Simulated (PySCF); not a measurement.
Isomers of C4H6OSi, mass 98.019 u with the commonest isotopes. Level of theory: PBE0-D3(BJ)/def2-SVP geometry optimisation, gas phase (PySCF). One conformer each, none proved a minimum here; rigid rotors.

Question: Order these by dipole moment, largest first.
A. `O=C1C=CC[SiH2]1`
B. `[SiH3]c1ccco1`
C. `O=CC#CC[SiH3]`

Answer: C (3.90 D), A (3.65 D), B (1.01 D).

Question: Order these by rotational constant A, largest first.
A. `O=CC#CC[SiH3]`
B. `[SiH3]c1ccco1`
C. `O=C1C=CC[SiH2]1`

Answer: A (9895 MHz), B (8424 MHz), C (4430 MHz).

Question: Order these by radius of gyration √(Σ m r²/M), smallest first.
A. `O=CC#CC[SiH3]`
B. `[SiH3]c1ccco1`
C. `O=C1C=CC[SiH2]1`

Answer: C (1.680 Å), B (1.784 Å), A (2.381 Å).

```json
{"SMILES": "O=CC#CC[SiH3]", "point group": "C1", "Ia (u·Å²)": "51.07", "Ib (u·Å²)": "517.61", "Ic (u·Å²)": "542.97", "κ": "-0.99", "μa (D)": "3.45", "μb (D)": "1.32", "μc (D)": "1.23"}
{"SMILES": "O=C1C=CC[SiH2]1", "point group": "–", "Ia (u·Å²)": "114.08", "Ib (u·Å²)": "167.20", "Ic (u·Å²)": "272.13", "κ": "-0.09", "μa (D)": "3.56", "μb (D)": "0.82", "μc (D)": "0.01"}
{"SMILES": "[SiH3]c1ccco1", "point group": "Cs", "Ia (u·Å²)": "59.99", "Ib (u·Å²)": "254.88", "Ic (u·Å²)": "308.96", "κ": "-0.90", "μa (D)": "0.88", "μb (D)": "0.50", "μc (D)": "0.00"}
```

Timing: 3 timed runs behind this (PBE0-D3(BJ)/def2-SVP geometry optimisation; inputs of 12 atoms) took 46 to 64 s of wall time each, on one thread of Arm Neoverse N1 or Arm Neoverse V1 (where recorded). Some hosts were shared with other jobs.
